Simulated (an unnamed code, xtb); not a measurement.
Final energies of [BH4O3]+ (drawn as OB(O)[OH2+]), multiplicity 1 in kcal/mol relative to the start "torsions set: O1-B2-O4-H7 = 180 deg, O4-B2-O3-H6 = 90 deg", each level at its own relaxed geometry (xtb for GFN2-xTB, else the unnamed code in def2-TZVP; correlated levels with the program's default frozen cores; the unnamed code runs restricted). Saddle points were followed down their imaginary modes. These are local relaxations, not a global search.

MP2 started from a stationary point reached with B3LYP (VWN5)/def2-TZVP, and so inherits that basin.

The structure taken as zero, at frozen-core MP2/def2-TZVP:

```xyz
8

O      1.0043    -0.9561    -0.3055
B      0.2147     0.0720    -0.0163
O      0.2491     1.3930     0.1156
O     -1.1674    -0.4187     0.2418
H      1.9363    -0.8045    -0.5119
H      1.0764     1.8705    -0.0323
H     -1.8669     0.1746     0.5695
H     -1.3704    -1.3699     0.2926
```
Charge +1, spin multiplicity 1.

| start | ends at MP2 as | GFN2-xTB | PBE | B3LYP (VWN5) | MP2 |
|---|---|---|---|---|---|
| flat 2D drawing taken as the geometry | same bonds (only roughly C2); against the zero: sorted bond angles differing by up to 15°; H–O–B–O torsions 7/16/18/19/161/162° against 1/7/173° | 8.9 | 11.9 | 12.5 | … |
| torsions set: O1-B2-O4-H7 = 180 deg, O4-B2-O3-H6 = 90 deg | same bonds (Cs, the OH2 group slightly pyramidal) | 0.0 | 0.0 | 0.0 | 0.0 |
| reference geometry (rough xTB geometry) | same bonds (C1); against the zero: sorted bond angles differing by up to 11°; H–O–B–O torsions 4/6/8/25/155/172° against 1/7/173° | 2.0 | 4.1 | 4.4 | … |

Task: Estimate the withheld MP2 energies.

Result: 
- flat 2D drawing taken as the geometry, MP2: 13.3
- reference geometry (rough xTB geometry), MP2: 4.6
